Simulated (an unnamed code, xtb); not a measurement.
One start relaxed at several levels (xtb for GFN2-xTB, else the unnamed code in def2-TZVP; the unnamed code runs restricted): Ge2H10Si2 (intended: SMILES [SiH3][SiH]([GeH3])[GeH3]), torsions set: H5-Si1-Si2-Ge3 = 180 deg, Ge4-Si2-Ge3-H9 = 0 deg, Ge3-Si2-Ge4-H12 = 120 deg.

```xyz
14

Si    -1.7564    -1.1432    -0.3728
Si     0.3253    -0.5532     0.1717
Ge     1.3282     0.4613    -1.6470
Ge     0.2558     0.9399     1.9349
H     -2.3977    -1.7890     0.7821
H     -1.7122    -2.0838    -1.5020
H     -2.5173     0.0545    -0.7581
H      1.0934    -1.7449     0.5608
H      1.7257     1.9113    -1.2710
H      2.5952    -0.3399    -2.0407
H      0.3345     0.4810    -2.8363
H     -1.2190     1.1787     2.3473
H      0.9026     2.2792     1.4986
H      1.0420     0.3483     3.1325
```
Charge 0, spin multiplicity 1.

The start has about Cs symmetry, which a relaxation tends to keep; saddle points are then followed down their imaginary modes, and whether a run stops on one can hang on numerical noise. Bonds are judged by distance (1.2 times the sum of covalent radii, 1.32 for bridging hydrogen, 1.5 where pieces are held stiffly; atoms across a flat four-ring of two O, N, S or halogen bridges, and doubly bridged s-block atoms, are not joined).

| level | first stationary point | lowering from it (kcal/mol) | final structure | point group | Ge–Si bonds (Å) | Si–Si bonds (Å) | Ge–H bonds (Å) | lowest mode (cm⁻¹) | rough cost (core-s, shared machine) |
|---|---|---|---|---|---|---|---|---|---|
| GFN2-xTB | saddle of unresolved order (runs that reach this point disagree; here 26i cm⁻¹) | 0.1 | same bonds | C1 | 2.352 | 2.331 | 1.502 to 1.503 | 21 | - |
| PBE | minimum | 0.0 | same bonds | Cs | 2.396 | 2.348 | 1.548 to 1.549 | 63 | 900 |
| B3LYP (VWN5) | minimum | 0.0 | same bonds | Cs | 2.402 | 2.352 | 1.541 to 1.542 | 67 | 2000 |
